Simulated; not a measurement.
Starting geometry of a relaxation: C4H5Si (intended: SMILES [C]1=CC=C[SiH2]1), every atom displaced at random, sigma 0.10 A.

```xyz
10

C      0.5975    -1.4567    -0.2531
C     -0.5912    -1.2204    -0.3343
C     -1.1575     0.0410    -0.3019
C     -0.3551     1.1945     0.1837
Si     1.2827     0.3167     0.3717
H     -1.1021    -2.0064    -0.7456
H     -2.1789     0.1302    -0.2309
H     -0.7304     1.8975     0.5111
H      2.3251     0.8174    -0.7805
H      1.9099     0.2862     1.5798
```
Charge 0, spin multiplicity 2.

### Question
Describe the outcome of relaxing it with PBE0/def2-TZVP, unrestricted.

### Answer
After 10 energy evaluations the energy has fallen by 84.2 kcal/mol and the intended bonds are there. The end point (Cs): minimum.

Final geometry:
Bonds (Å): C1–C2 1.325, C1–Si5 1.860, C2–C3 1.490, C2–H6 1.087, C3–C4 1.344, C3–H7 1.088, C4–Si5 1.871, C4–H8 1.083, Si5–H9 1.485, Si5–H10 1.485; angles (°): C2–C1–Si5 110.7, C1–C2–C3 113.7, C1–C2–H6 125.9, C3–C2–H6 120.4, C2–C3–C4 117.7, C2–C3–H7 118.9, C4–C3–H7 123.4, C3–C4–Si5 107.5, C3–C4–H8 122.1, Si5–C4–H8 130.5, C1–Si5–C4 90.4, C1–Si5–H9 113.4, C1–Si5–H10 113.5, C4–Si5–H9 114.6, C4–Si5–H10 114.6, H9–Si5–H10 109.4.

At the end point <S²> = 0.78. Bonds are judged by distance (1.2 times the sum of covalent radii, 1.32 for bridging hydrogen, 1.5 where pieces are held stiffly; atoms across a flat four-ring of two O, N, S or halogen bridges, and doubly bridged s-block atoms, are not joined).
